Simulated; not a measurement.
Input file for CH2FHfNO3 (`O=C=[N][Hf]([OH])([OH])[F]`):

```yaml
crystal:
  periodic: [false, false, false]
  atoms:
    - {symbol: O, position_ang: [-3.562738, 0.054366, -1.255998]}
    - {symbol: C, position_ang: [-2.433098, 0.010920, -0.969876]}
    - {symbol: N, position_ang: [-1.270792, -0.034239, -0.677435]}
    - {symbol: Hf, position_ang: [0.699149, -0.094593, -0.112450]}
    - {symbol: O, position_ang: [1.227041, 1.629685, 0.510700]}
    - {symbol: O, position_ang: [0.927668, -1.433541, 1.227354]}
    - {symbol: F, position_ang: [1.767439, -0.554140, -1.630555]}
    - {symbol: H, position_ang: [1.538655, 2.420573, 0.937383]}
    - {symbol: H, position_ang: [1.106677, -1.999031, 1.970886]}
basis:
  gaussian: {orbitals: def2-TZVPP}
correlation: {method: ccsd_t}
```

```sh
$ dft run in.yaml --threads 2 --pin off --events-out ev --progress --plain --max-ram 22528MiB --backend cuda --devices 0, --max-vram 18GiB
```

The program prints (abridged):

```
Functional definition: HF
1739 factors; integrals over basis functions are off by at most 1.2e-3 eV
mean field evaluation 1: about -12657.8662 eV, gradient 7.3e1 eV
mean field evaluation 2: about -12658.1373 eV, gradient 7.3e1 eV
mean field evaluation 4: about -12666.7029 eV, gradient 3.8e0 eV
mean field evaluation 8: about -12666.7812 eV, gradient 4.6e-1 eV
mean field evaluation 16: about -12666.7819 eV, gradient 1.0e-6 eV
mean field -12666.78193476 eV, -465.4956502491 hartree, gradient 1.0e-6 eV, S^2 0.000000; 0 other end points of the search recorded, 0 dependent functions left out
6 core orbitals not correlated: weight in the atoms' cores, before any rotation towards them, 1.000 or more for the frozen orbitals, at most 0.000 for the correlated occupied ones
reference -12666.78193476 eV, -465.4956502491 hartree; 24, 24 occupied and 240, 240 virtual orbitals, 1739 factors
second order -43.84321016 eV of doubles, -0.00000000 eV of singles
cycle   1  -42.14026360 eV  change     1.7e0 eV  update   1.8e-1
cycle   2  -43.25277894 eV  change    -1.1e0 eV  update   6.7e-2
cycle   3  -43.52116970 eV  change   -2.7e-1 eV  update   2.9e-2
cycle   4  -43.50109284 eV  change    2.0e-2 eV  update   8.4e-3
cycle   5  -43.48602567 eV  change    1.5e-2 eV  update   2.9e-3
cycle   6  -43.48746618 eV  change   -1.4e-3 eV  update   1.0e-3
cycle   7  -43.48759665 eV  change   -1.3e-4 eV  update   2.9e-4
cycle   8  -43.48731064 eV  change    2.9e-4 eV  update   1.2e-4
cycle   9  -43.48729417 eV  change    1.6e-5 eV  update   3.2e-5
perturbative correction -1.83019381 eV, -0.0672583819 hartree
Total energy: -12712.09942274 eV, -467.1610372152 hartree
```

It took 5.5 s on 2 threads of an AMD EPYC 7R13 on a shared host and a share of an NVIDIA H100 80 GB, with 0.87 GiB of host memory at the peak.

The correlation energy is -45.317 eV, 4.0 % of it from (T); the T1 diagnostic reads 0.0166.
